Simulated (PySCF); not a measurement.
Intended: Zn (SMILES [Zn+]), charge +1, doublet, PySCF with HF/STO-3G.

PySCF was given this input:
```python
from pyscf import gto, scf

mol = gto.Mole()
mol.atom = '''
    Zn    0.000000    0.000000    0.000000
'''
mol.basis = 'sto-3g'
mol.charge = 1
mol.spin = 1
mol.verbose = 4
mol.build()

mf = scf.UHF(mol)
mf.max_cycle = 4
mf.kernel()
```

What the program printed (banner, timings and long lists left out):

```
PySCF version 2.14.0

[INPUT] verbose = 4
[INPUT] num. atoms = 1
[INPUT] num. electrons = 29
[INPUT] charge = 1
[INPUT] spin (= nelec alpha-beta = 2S) = 1
[INPUT] symmetry False subgroup None
[INPUT] Mole.unit = angstrom
[INPUT] Symbol           X                Y                Z      unit          X                Y                Z       unit  Magmom
[INPUT]  1 Zn     0.000000000000   0.000000000000   0.000000000000 AA    0.000000000000   0.000000000000   0.000000000000 Bohr   0.0

nuclear repulsion = 0
number of shells = 8
number of NR pGTOs = 54
number of NR cGTOs = 18
basis = sto-3g
ecp = {}

******** <class 'pyscf.scf.uhf.UHF'> ********
method = UHF
initial guess = minao
damping factor = 0
level_shift factor = 0
DIIS = <class 'pyscf.scf.diis.CDIIS'>
diis_start_cycle = 1
diis_space = 8
diis_damp = 0
SCF conv_tol = 1e-09
SCF conv_tol_grad = None
SCF max_cycles = 4
direct_scf = True
direct_scf_tol = 1e-13
number electrons alpha = 15  beta = 14
Set gradient conv threshold to 3.16228e-05
init E= -1754.9834694429

cycle= 1 E= -1757.17568116898  delta_E= -2.19  |g|= 0.0326  |ddm|= 0.955
cycle= 2 E= -1757.17595246802  delta_E= -0.000271  |g|= 0.00408  |ddm|= 0.0135
cycle= 3 E= -1757.17595743772  delta_E= -4.97e-06  |g|= 0.000147  |ddm|= 0.00208
cycle= 4 E= -1757.17595744732  delta_E= -9.6e-09  |g|= 2.62e-05  |ddm|= 0.000106
SCF not converged.
SCF energy = -1757.17595744732 after 4 cycles  <S^2> = 0.75015008  2S+1 = 2.0001501
```

**Question.** Diagnose this run.

**Answer.** max_cycle is too small for the SCF. The run doesn't converge: `SCF not converged.`. Mend: leave the default of 50.
```diff
 mf = scf.UHF(mol)
-mf.max_cycle = 4
 mf.kernel()
```
The mended run converges to -1757.17596 Eh. This minimal-basis UHF solution has its hole in the 3d shell (3d⁹4s²), whereas the ground state of the real Zn⁺ ion is 3d¹⁰4s¹.
